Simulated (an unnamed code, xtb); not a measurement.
One start relaxed at several levels (xtb for GFN2-xTB, else the unnamed code in def2-TZVP with def2 ECPs; the unnamed code runs restricted): Au2Cl2, start arrangement: linear.

```xyz
4

Au    -0.4203    -0.8909    -0.9377
Au     0.4203     0.8909     0.9377
Cl    -1.1558    -2.4499    -2.5787
Cl     1.1558     2.4499     2.5787
```
Charge 0, spin multiplicity 1.

The start has about D∞h symmetry, which a relaxation tends to keep; saddle points are then followed down their imaginary modes, and whether a run stops on one can hang on numerical noise. Bonds are judged by distance (1.2 times the sum of covalent radii, 1.32 for bridging hydrogen, 1.5 where pieces are held stiffly; atoms across a flat four-ring of two O, N, S or halogen bridges, and doubly bridged s-block atoms, are not joined).

| level | first stationary point | lowering from it (kcal/mol) | final structure | point group | Au–Cl bonds (Å) | lowest mode (cm⁻¹) | rough cost (core-s, shared machine) |
|---|---|---|---|---|---|---|---|
| GFN2-xTB | saddle of order 4, 66i, 66i, 34i, 34i cm⁻¹ | 8.7 | network as at the start; a trans-bent chain Cl–Au–Au–Cl | C2h | 2.253 | 6i | - |
| PBE0-D3(BJ) | no bound minimum reached, the pieces drift apart | 0.0 | separated AuCl + AuCl (closest contact Au···Au 9.9 Å) | D∞h | 2.225 | - | 200 |

Spin–orbit coupling is left out, which matters for heavy atoms.
GFN2-xTB: Another start of this set ends 11.9 kcal/mol lower at this level (planar, 4 bonds (2 Au with 2 neighbours, 2 Cl with 2 neighbours); D2h).
PBE0-D3(BJ): Another start of this set ends 37.3 kcal/mol lower at this level (planar, 4 bonds (1 Au with 2 neighbours, 1 Au with 3 neighbours, 1 Cl with 1 neighbour, 1 Cl with 2 neighbours); Cs).
PBE0-D3(BJ): Distances between the pieces and their soft modes are only loosely converged.
